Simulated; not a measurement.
Reaction (substitution at a C–O bond): `C[O][Al]([F])[Cl]` + `O[SiH](O)S` → `CO[SiH](O)S` + `[OH][Al]([F])[Cl]`

Gas-phase electronic energies from the program, PBE0-D4/def2-TZVP geometries. CCSD(T)/CBS adds triple-zeta CCSD(T) − MP2 to the extrapolated MP2 energy (def2 sets, frozen cores). This one scheme is used for every species. Functionals use def2-TZVPP. B3LYP here is the variant with VWN-RPA as its local correlation; programs differ in this. One conformer a species, not always the lowest.

Question: Is it downhill or uphill in electronic energy at CCSD(T)/CBS, and by how much? (Best estimate.)

Answer: the program gave: Downhill: ΔE = -5.9 kJ/mol.

Question: What do these levels give: PBE-D4, B3LYP-D4, ωB97X-V, ωB97M-V, PBE0, B3LYP, HF/def2-TZVPP, SCS-MP2/def2-TZVPP, CCSD/def2-TZVPP, HF/def2-QZVPP, HF/CBS(def2), MP2/CBS(def2)? (Estimate.)

Answer: The calculation gave: PBE-D4 -4.5, B3LYP-D4 -4.6, ωB97X-V -5.2, ωB97M-V -5.4, PBE0 -3.2, B3LYP -2.4, HF/def2-TZVPP -2.2, SCS-MP2/def2-TZVPP -5.4, CCSD/def2-TZVPP -5.2, HF/def2-QZVPP -2.1, HF/CBS(def2) -2.1, MP2/CBS(def2) -6.5 kJ/mol.

Largest T1 diagnostic among the species: 0.011.

In def2-TZVPP, CCSD(T) changes the Hartree–Fock value by −3.6 kJ/mol (the triples alone add −0.6 kJ/mol) and MP2 changes it by −4.3 kJ/mol.

Wall-clock times of runs on species here (5 to 11 atoms): PBE-D4/def2-TZVPP single point (4 runs), 1.4 to 3.4 s each on 2 to 4 threads; CCSD(T)/def2-TZVPP single point (4 runs), 1.7 s to 3.3 min each on 2 to 4 threads, plus one NVIDIA H100 GPU for one of the runs. They ran on AMD EPYC 7R13 or Arm Neoverse V1 (where recorded). Some hosts and some GPUs were shared, and the program was a development build.
